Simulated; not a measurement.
Trial structure: Sb2Br2, start arrangement: one intended bridge.

```xyz
4

Sb    -0.2831     0.0000    -2.3008
Sb    -0.2831     0.0000     0.4792
Br    -1.5781     0.0000     2.7325
Br     2.1443     0.0000    -0.9108
```
Charge 0, spin multiplicity 1.

Q: Does this structure survive relaxation with PBE0-D3(BJ)/def2-TZVP with def2 ECPs, restricted as run, and what comes out?

A: After 9 energy evaluations the energy has fallen by 35.5 kcal/mol and the atoms rearrange to a network that is a trans-bent chain Br–Sb–Sb–Br. Against the start: No longer counted as bonds: Sb2–Br4 (2.80 → 3.75 Å). The end point (C2h): minimum.

Final geometry:
Distances (Å): Sb1–Sb2 2.625, Sb1–Br4 2.524, Sb2–Br3 2.524; angles (°): Sb2–Sb1–Br4 93.4, Sb1–Sb2–Br3 93.5.

Spin–orbit coupling is left out, which matters for heavy atoms. Bonds are judged by distance (1.2 times the sum of covalent radii, 1.32 for bridging hydrogen, 1.5 where pieces are held stiffly; atoms across a flat four-ring of two O, N, S or halogen bridges, and doubly bridged s-block atoms, are not joined).
